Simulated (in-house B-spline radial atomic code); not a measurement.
**RPA and G0W0 on PBE0: neutral oganesson**

Configuration [Rn] 5f14 6d10 7s2 7p6, mean-field start PBE0. Computed with a B-spline radial code for spherical atoms: all electrons, scalar-relativistic (spin-free one-electron X2C), finite nucleus, each spin shell either full or empty, empty states to l = 9 with an (l + 1/2)⁻⁴ tail; G0W0 by contour deformation at full frequency.

Without the two-electron picture change, the correlation of inner shells comes somewhat too large for so heavy an element.

Spin-orbit coupling, left out, splits p levels strongly here.

Command:
```bash
python run_gw.py task.json out
```
Settings (radii: box in bohr, nucleus in fm):
```
Z                        118
electrons                118
configuration            [Rn] 5f14 6d10 7s2 7p6
hamiltonian              x2c
method                   pbe0
lmax                     9
rms_radius               6.13519
spin_polarised           False
box_radius               40
intervals                71
```

Cost of the run: 17 s on 1 thread of Arm Neoverse N1 (shared host).

Energies (hartree):

```tsv
term	value
mean-field total	-54325.96035
Hartree-Fock functional on these orbitals	-54307.19836
direct second order	-12.995
second-order exchange	3.0969
SOSEX correction	2.9497
```

What is the RPA correlation energy, and what remains with SOSEX?

RPA gives -11.515 hartree (-2.66 eV per electron); RPA + SOSEX gives -8.5658, and the second-order doubles -9.8985 hartree (no singles). RPA lacks exchange-type terms and so overcorrelates at short range.

Quasi-particle levels (eV):

| level | occupied | mean field | Σx - vxc | Σc | QP weight | G0W0 |
| --- | --- | --- | --- | --- | --- | --- |
| 7p | yes | -8.291 | -2.26 | ? | ? | ? |
| 8s | no | -0.707 | 1.49 | -0.59 | 0.970 | 0.192 |

G0W0 = mean field + (Σx - vxc) + Σc, with Σc (partial-wave tail included) taken at the quasi-particle energy. Only the outer levels were computed. Levels of low weight are left out. An empty level above zero is unbound and depends on the box.

Where does G0W0 put 7p?

At -11.134 eV, with Σc = -0.58 eV and a quasi-particle weight of 0.894.
